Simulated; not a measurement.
Species: Es II. Configuration: [Rn] 5f10.5 7s1 7p0.5 (fractional occupations, a model configuration). Calculated with a radial shooting solver on a logarithmic mesh with Libxc functionals: Dirac Kohn-Sham, PBEsol, spin-unpolarised, spherical densities, finite nucleus; open shells fill j = l - 1/2 first; Fermi nuclear charge, rms radius 5.85 fm (estimated from 0.836 A^(1/3) + 0.57 fm).

Spin-orbit splittings of the eigenvalues, e(l+1/2) - e(l-1/2), with zeta = 2 splitting/(2l+1) and mean radii in bohr:

\begin{tabular}{lrrrrr}
shell & occ. & splitting (eV) & zeta (eV) & <r> j=l-1/2 & <r> j=l+1/2 \\ \hline
2p & 6 & 5546 & 3697 & 0.04025 & 0.05149 \\
3p & 6 & 1302 & 868.1 & 0.1229 & 0.1430 \\
3d & 10 & 252.3 & 100.9 & 0.1227 & 0.1285 \\
4p & 6 & 352.0 & 234.6 & 0.2809 & 0.3194 \\
4d & 10 & 62.85 & 25.14 & 0.3133 & 0.3244 \\
4f & 14 & 17.35 & 4.956 & 0.3076 & 0.3129 \\
5p & 6 & 90.52 & 60.35 & 0.5962 & 0.6774 \\
5d & 10 & 13.43 & 5.372 & 0.7423 & 0.7703 \\
5f & 10.5 & 1.834 & 0.5240 & 1.112 & 1.152 \\
6p & 6 & 14.15 & 9.434 & 1.418 & 1.688 \\
7p & 0.5 & 1.254 & 0.8359 & 4.213 & 4.890 \\
\end{tabular}

Time and hardware: the calculation behind this took 0.25 s on one thread (processor not recorded).
